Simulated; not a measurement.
Input (BHLYP/def2-TZVPD):

Input:
```yaml
crystal:
  periodic: [false, false, false]
  atoms:
    - {symbol: Sn, position_ang: [-0.01876508, 0.00590303, 0.48822962]}
    - {symbol: Cl, position_ang: [1.34296491, 1.56781976, -0.68648957]}
    - {symbol: Cl, position_ang: [-1.28777351, -1.58518162, -0.74947989]}
basis:
  gaussian:
    orbitals: def2-TZVPD
hamiltonian:
  xc: {name: BHLYP}
total_charge: 1
magnetization: {spin_polarized: true, initial_magnetization: 1}
```

End of the output:

```
WARN dft: RAYON_NUM_THREADS=1 ignored (pool sized by the plan → 1); use --threads N
Functional definition: BHLYP
integrals: 0.08 GiB planned
1198 factors; their error is unknown
mean field: 0.93 GiB planned
mean field evaluation 1: about -30863.5940 eV, gradient 2.9e1 eV
mean field evaluation 2: about -30858.4405 eV, gradient 4.4e1 eV
mean field evaluation 4: about -30868.5295 eV, gradient 1.6e0 eV
mean field evaluation 8: about -30868.8251 eV, gradient 2.7e-1 eV
mean field evaluation 16: about -30868.8254 eV, gradient 2.5e-4 eV
mean field -30868.82538875 eV, -1134.4084093953 hartree, gradient 4.3e-5 eV, S^2 0.769651; 2 other end points of the search recorded, 0 dependent functions left out
reference -30868.82556791 eV, -1134.4084159791 hartree; 28, 27 occupied and 120, 121 virtual orbitals, 1198 factors
Total energy: -30868.82556791 eV, -1134.4084159791 hartree
```
